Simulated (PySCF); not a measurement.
These 2 structures share the formula H4MoN2O2 (singlet state). Theory: PySCF 2.14.0, PBE0-D3(BJ)/def2-SVP geometry optimisation, gas phase, def2 core potentials past Kr. One conformer each; no zero-point energy, no entropy. No frequencies were run at this level. Point groups hold within 0.08 Å.

Question: Rank from lowest to highest electronic energy at this level (kcal/mol).
A. Mo(NH)2(OH)2, `[NH]=[Mo](=[NH])([OH])[OH]`
B. `[NH2][Mo]([NH2])(=[O])=[O]` (MoO2(NH2)2)

Answer: B (0.0), A (28.2).

| SMILES | E (Eh) | E rel (kcal/mol) | dipole (D) | point group | A, B, C (MHz) |
| --- | --- | --- | --- | --- | --- |
| [NH2][Mo]([NH2])(=[O])=[O] | -330.20012 | 0.0 | 4.30 | C2v | 3777, 3255, 3242 |
| [NH]=[Mo](=[NH])([OH])[OH] | -330.15516 | 28.2 | 1.52 | C2 | 3697, 3309, 3173 |

Q: How do the relative energies change in single points at KT2/pcSseg-1 (def2-TZVP on Mo) (no added dispersion term) on the same geometries?

A: 
```json
{"SMILES": "[NH2][Mo]([NH2])(=[O])=[O]", "PBE0-D3(BJ)/def2-SVP (kcal/mol)": "0.0", "KT2/pcSseg-1 (def2-TZVP on Mo) (kcal/mol)": "0.0", "shift": "0.0"}
{"SMILES": "[NH]=[Mo](=[NH])([OH])[OH]", "PBE0-D3(BJ)/def2-SVP (kcal/mol)": "28.2", "KT2/pcSseg-1 (def2-TZVP on Mo) (kcal/mol)": "29.2", "shift": "+1.0"}
```

Each column counts from its own lowest isomer. The order is unchanged; the largest shift is 1.0 kcal/mol.

Wall times with 9 atoms in the input: KT2/pcSseg-1 Mo:def2-TZVP NMR shielding (2 runs), 12 to 16 s each; PBE0-D3(BJ)/def2-SVP geometry optimisation (2 runs), 36 s to 2.4 min each. They ran on one thread (processor not recorded). This isn't a like-for-like benchmark.
